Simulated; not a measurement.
# Exercise with solution: hopping rate and mobility from the reorganisation energy

C10H22Ge2N2, SMILES [CH3][Ge]([CH3])([CH3])[N]1C=C[N]([Ge]([CH3])([CH3])[CH3])C=C1.

Geometry: PBE-D3(BJ)/def2-SVP. Other conformers were not sampled.

Four-point relaxation energies from PBE-D3(BJ)/def2-SVP, gas phase: hole: ion 584 meV, neutral 465 meV. Assume, for the exercise, a transfer integral of 80 meV, an outer reorganisation energy of 0 meV, equal site energies, a hop of 4.0 Å along one direction and 298.15 K (kT = 25.69 meV).

Problem. Find the Marcus rate and the mobility.

Solution. 
k = (2π/ħ) t² (4π λ kT)^(−1/2) exp(−λ/4kT), ħ = 6.582×10⁻¹³ meV s; for a chain D = k a² and μ = e D/kT.
Hole: λ = 584 + 465 + 0 = 1049 meV, barrier λ/4 = 262 meV, k = 3.9e9 s⁻¹, μ = 0.00024 cm²/(V s).
The rate is non-adiabatic hopping, which holds while t is well under λ. Disorder and quantum modes are left out.
